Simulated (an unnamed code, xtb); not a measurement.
C4H5ClF2O2: which of two isomers lies lower

Structure X: `C=C(Cl)OC(F)(F)OC`, a singlet. Structure Y: `O=COCCC(F)(F)Cl`, a singlet. Both are isolated molecules in the gas phase, relaxed with B3LYP/def2-SVP; each stands in its lowest conformer found.

Question: Which of the two would you expect CCSD(T)/def2-SVP + ΔMP2/def2-TZVPP electronic energies to favour?

Answer: Structure Y; the calculation gives E(Y) − E(X) = −23.5 kcal/mol.

How the difference moves with the method:

```tsv
level	geometry	E(Y) − E(X) (kcal/mol)	departure from the last row (kcal/mol)	job, with rough time for the two
B3LYP/def2-SVP	B3LYP/def2-SVP	−22.5	+1.1	optimisation, 2.1 min
HF/def2-SVP	B3LYP/def2-SVP	−20.4	+3.2	part of the CCSD(T) run
MP2/def2-SVP	B3LYP/def2-SVP	−25.7	−2.1	part of the CCSD(T) run
CCSD(T)/def2-SVP	B3LYP/def2-SVP	−23.8	−0.3	single point
CCSD(T)/def2-SVP + ΔMP2/def2-TZVPP	B3LYP/def2-SVP	−23.5		single point, 2.8 min
```

As drawn, Y has 1 C=O, 2 C–C in place of 1 C=C, 2 C–O.

The levels shown agree on the order. The largest departure from CCSD(T)/def2-SVP + ΔMP2/def2-TZVPP is that of HF/def2-SVP, 3.2 kcal/mol. Levels run at GFN2-xTB geometries aren't shown. The last row adds to CCSD(T) the change of the MP2 difference between the two basis sets, here +0.3 kcal/mol.

With thermal terms from frequencies at re-optimised GFN2-xTB minima (ideal gas, soft modes damped towards free rotors, one conformer each, 298.15 K, 1 atm): the zero-point term adds +1.1 kcal/mol; ΔH is −22.7 and ΔG −22.0 kcal/mol.

The correlated steps freeze 13 core orbitals. Programs: unnamed code, xtb 6.7.1; the last row on 4 threads of Arm Neoverse V1 on a shared host.

Wall-clock times with 14 atoms in the input: unnamed code (10 runs), 0.26 s to 1.7 min each. They ran on 4 threads of Arm Neoverse V1. Each time covers all that its run computed. The machines were shared, and the unnamed code was a development build.
